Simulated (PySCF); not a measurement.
The PySCF input:
```python
from pyscf import gto, scf, dft

mol = gto.Mole()
mol.atom = '''
    Si    0.035461   -0.433480   -0.370373
    C     1.457530    0.738733    0.087122
    C    -1.522904    0.060402    0.595673
    H     0.407409   -1.814471   -0.032555
    H    -0.230713   -0.345479   -1.812943
    H     1.215766    1.770295   -0.153907
    H     2.365254    0.481517   -0.450450
    H     1.682822    0.695107    1.149198
    H    -2.356130   -0.593044    0.355159
    H    -1.827838    1.077587    0.365422
    H    -1.360782    0.002399    1.668527
'''
mol.basis = '6-31g*'
mol.charge = 0
mol.spin = 0
mol.verbose = 4
mol.build()

mf = dft.RKS(mol)
mf.xc = 'tpss'
mf.kernel()
```

Q: What does this run give for the total energy, number of basis functions, Mulliken (on the basis functions themselves) charges in atom order, HOMO-LUMO gap, HOMO energy, dipole moment?

A: 
```yaml
total_energy: -370.5511 Eh
number_of_basis_functions: 62
Mulliken (on the basis functions themselves) charges in atom order: Si1 0.53, C2 -0.69, C3 -0.69, H4 -0.09, H5 -0.09, H6 0.17, H7 0.17, H8 0.17, H9 0.17, H10 0.17, H11 0.17
HOMO-LUMO gap: 8.41 eV
HOMO energy: -7.33 eV
dipole_moment: 0.68 D
```
